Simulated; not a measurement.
Q: These are the eigenvalues of the occupied orbitals of an atom or ion with whole-number occupations (eV). Method: non-relativistic Kohn-Sham, LDA (Slater exchange, Perdew-Wang correlation), spin-unpolarised, spherical densities, point nucleus; computed with a radial shooting solver on a logarithmic mesh with Libxc functionals.

| orbital | eigenvalue |
|---|---|
| 1s | -95487.22 |
| 2s | -22356.62 |
| 2p | -22019.98 |

Which element is it, and in what charge state? The configuration may be excited.

A: Z = 86, radon, charge +78: Rn78+ in [He] 2s2 2p4. The list shows which subshells hold electrons but not how many an open one holds; the 1s level, -3509.1 hartree, gives Z - s = 83.8 by -(Z - s)^2/2, which with screening narrows Z to a few neighbours, and the depths of the outer levels then fix element, charge and occupations together.

Run time: the run behind this needed 0.03 s of wall time on one thread (processor not recorded).
